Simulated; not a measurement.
The gradient vanishes at this geometry of BBr3.

```xyz
4

B     -0.0001    -0.0001    -0.0001
Br    -1.5070    -1.1651    -0.1363
Br    -0.0214     1.6957    -0.8781
Br     1.5285    -0.5304     1.0145
```
Charge 0, spin multiplicity 1.

### Question
Minimum or saddle, according to PBE/def2-TZVP, unrestricted as run?

### Answer
Minimum. Vibrational wavenumbers (cm⁻¹): 146, 146, 273, 374, 802, 802. No other multiplicity that converged ends lower. At this point <S²> = 0.00.
